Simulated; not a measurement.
`CO[SiH2][SiH2]O` + `C[CH2][Al]([OH])[OH]` → `C[CH2][Al]([OH])[O]C` + `O[SiH2][SiH2]O`  (substitution at a C–O bond)

Computed with an electronic-structure code on PBE0-D4/def2-TZVP structures; ΔE is electronic, products minus reactants. CCSD(T)/CBS is the MP2 limit (def2-TZVPP, def2-QZVPP) plus CCSD(T) − MP2 in def2-TZVPP, frozen cores. DFT in def2-TZVPP. Each species was taken in one conformer, which may not be the lowest.

Q: Is it downhill or uphill in electronic energy at CCSD(T)/CBS, and by how much? (Best estimate.)

A: the program gave: Uphill: ΔE = +9.9 kJ/mol.

Q: What do these levels give: B97M-V, BHLYP-D4, ωB97X-V, HF/def2-TZVPP, HF/CBS(def2), CCSD/CBS(def2)? (Estimate.)

A: the program gave: B97M-V 8.4, BHLYP-D4 6.9, ωB97X-V 8.2, HF/def2-TZVPP 6.3, HF/CBS(def2) 6.4, CCSD/CBS(def2) 9.1 kJ/mol.

Largest T1 diagnostic among the species: 0.012.

Leaving LDA and LC-ωPBE aside and taking each functional with its dispersion term where it has one, the values, not all of them listed here, spread over 2.8 kJ/mol, from BHLYP-D4 to revPBE-D4. At CCSD(T), def2-SVP lies −3.2 kJ/mol from the extrapolated value and def2-TZVPP −0.1 kJ/mol.

Wall-clock times of runs on species here: PBE0-D4/def2-TZVP vibrational analysis (4 runs), 2.3 to 3 min each. They ran on 2 to 4 threads of various AMD EPYC, Arm Neoverse and Intel Xeon processors (where recorded), plus one NVIDIA H100 GPU for one of the runs. Some shared hosts and GPUs; development build.
